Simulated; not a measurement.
Charge is removed step by step from the 5f down level of the nobelium ion No2+, starting from [Rn] 5f(up 7, down 7). Calculated with a radial shooting solver on a logarithmic mesh with Libxc functionals: non-relativistic Kohn-Sham, PBE, spin-polarised, spherical densities, point nucleus; relativity is left out, which matters for an element this heavy.

| removed (e) | E - E(0) (eV) | eigenvalue (eV) | E minus straight line (eV) |
|---|---|---|---|
| 0 | 0.000 | -28.871 | 0.000 |
| 0.1 | 2.967 | -30.474 | -0.742 |
| 0.2 | 6.095 | -32.093 | -1.323 |
| 0.3 | 9.386 | -33.726 | -1.742 |
| 0.4 | 12.841 | -35.374 | -1.997 |
| 0.5 | 16.461 | -37.036 | -2.086 |
| 0.6 | 20.249 | -38.712 | -2.008 |
| 0.7 | 24.204 | -40.401 | -1.761 |
| 0.8 | 28.329 | -42.104 | -1.346 |
| 0.9 | 32.626 | -43.820 | -0.759 |
| 1 | 37.094 | -45.550 | 0.000 |

Removing the whole electron costs 37.094 eV by Delta-SCF, against 28.871 eV from minus the eigenvalue at the starting occupation. Slater's transition state (half an electron removed) gives 37.036 eV. Integrating minus the eigenvalue over the occupation (Janak's theorem) gives 37.094 eV. The mean slope of the eigenvalue, de/dn, is 16.7 eV per electron. Ionisation energy of No2+ in the NIST Atomic Spectra Database: 25.8 eV (semi-empirical).

Time and hardware: 11 timed runs behind this took 0.26 to 0.35 s of wall time each (median 0.31 s), on one thread (processor not recorded).
